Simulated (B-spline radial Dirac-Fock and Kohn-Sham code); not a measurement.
These are calculated numbers from a radial finite-basis atomic code; the model is Dirac-Fock energy differences between relaxed states, corrected for Breit and QED terms. Free atoms and ions in their tabulated ground configurations, energies from the vacuum level.

Question: Order these levels by binding energy, lowest first.
A. Tc 4p3/2
B. Sb³⁺ 4d3/2
C. Am³⁺ 6p1/2
D. Hf⁺ 5p3/2
E. I 4d5/2
F. Lu³⁺ 5p1/2

Answer: D (48.36 eV), A (52.09 eV), E (57.03 eV), C (62.63 eV), F (68.84 eV), B (71.71 eV).
